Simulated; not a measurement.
Input for the program:
Input:
```yaml
crystal:
  periodic: [false, false, false]
  atoms:
    - {symbol: Cl, position_ang: [-1.09131768, -1.27170277, 0.02712071]}
    - {symbol: C, position_ang: [0.00539435, 0.01040993, 0.30391846]}
    - {symbol: Cl, position_ang: [1.64601907, -0.31080857, -0.05437815]}
    - {symbol: Cl, position_ang: [-0.55660528, 1.57883724, -0.08000789]}
basis:
  gaussian:
    orbitals: 6-311G__.json
magnetization: {spin_polarized: true, initial_magnetization: 1}
correlation: {method: mp2}
```
The basis file holds 6-311G** in the JSON format of the Basis Set Exchange.

Question: What is the computed total energy (MP2/6-311G** run with an electronic-structure code)?

Answer: -1416.8670 Eh

Question: Estimate the MP2 correlation energy that MP2/6-311G** returns for this input.

Answer: -0.5360 Eh

Question: What number of basis functions does MP2/6-311G** give?

Answer: 99, as the d functions on Cl are Cartesian here (96 with spherical d functions throughout)

Question: What is the computed SCF-reference <S^2> (MP2/6-311G**)?

Answer: 0.765
